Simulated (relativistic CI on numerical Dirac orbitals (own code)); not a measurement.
# Radial parameters of Cm⁷⁺

Computed by Dirac-Coulomb-Breit CI, separate exchange-only KLI orbitals for each configuration, QED by a radiative potential, unscaled Slater integrals (own radial code, finite nucleus).

Slater integrals F^k, G^k are unscaled and averaged over j, outside the closed core [Xe] 4f14 5d10; ζ comes from projecting the Hamiltonian with its Breit term on Σ l·s of the shell.

- 5f5 6s2 6p4: F^2(5f,5f) = 94297, F^4(5f,5f) = 62386, F^6(5f,5f) = 46090, ζ(5f) = 3335.5, F^2(6p,6p) = 72036, F^2(5f,6p) = 67111, G^2(5f,6p) = 41344, G^4(5f,6p) = 31584, ζ(6p) = 82934 cm⁻¹; <r>(5f) = 1.074, <r^2>(5f) = 1.342, <r>(6p) = 1.499, <r^2>(6p) = 2.504 (bohr units).
- 5f3 6s2 6p5 7s: F^2(5f,5f) = 98163, F^4(5f,5f) = 65231, F^6(5f,5f) = 48313, ζ(5f) = 3748.7, F^2(5f,6p) = 68425, G^2(5f,6p) = 40478, G^4(5f,6p) = 31289, ζ(6p) = 88804, G^3(5f,7s) = 7116.1, G^1(6p,7s) = 11287 cm⁻¹; <r>(5f) = 1.036, <r^2>(5f) = 1.244, <r>(6p) = 1.466, <r^2>(6p) = 2.395, <r>(7s) = 2.446, <r^2>(7s) = 6.604 (bohr units).
- 5f4 6s 6p6: F^2(5f,5f) = 96153, F^4(5f,5f) = 63739, F^6(5f,5f) = 47144, ζ(5f) = 3672.4, G^3(5f,6s) = 50246 cm⁻¹; <r>(5f) = 1.055, <r^2>(5f) = 1.293, <r>(6s) = 1.274, <r^2>(6s) = 1.803 (bohr units).

Averages of the first 3 configurations, taken without configuration mixing, which lowers the lowest level and can move excited configurations by several eV; other configurations of the list can lie among them:

| Configuration | Parity | States | Average energy above the lowest level (eV) |
| --- | --- | --- | --- |
| 5f5 6s2 6p4 | odd | 30030 | 21.8 |
| 5f3 6s2 6p5 7s | even | 4368 | 42.1 |
| 5f4 6s 6p6 | even | 2002 | 44.9 |

The calculation behind this took 4.6 s on one thread (processor not recorded).
